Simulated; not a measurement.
The gradient vanishes at this geometry of WF5(OH).

```xyz
8

W     -0.1338     0.2783    -0.0599
F     -0.9396     1.9201    -0.4190
F      1.2714     1.2172     0.7390
F      0.7225     0.4125    -1.7161
F     -1.0474     0.2637     1.5710
F     -1.5972    -0.5416    -0.8851
O      0.6597    -1.3462     0.2942
H      1.0644    -2.2039     0.4759
```
Charge 0, spin multiplicity 1.

Task: Minimum or saddle, according to PBE-D3(BJ)/def2-TZVP with def2 ECPs, restricted?

Result: Saddle of order 2, 149i, 149i cm⁻¹. Modes (cm⁻¹): 149i, 149i, 162, 167, 167, 260, 291, 298, 298, 325, 325, 628, 642, 667, 667, 700, 774, 3822. The lowest imaginary mode moves mainly H8. Stepping along it and relaxing lowers the energy by 0.017 eV: the bonds are kept (that point against this one: sorted bond angles differing by up to 39°), and the point group is then Cs (minimum). The finite-difference Hessian keeps the D3 coordination weights fixed. Spin–orbit coupling is left out, which matters for heavy atoms.
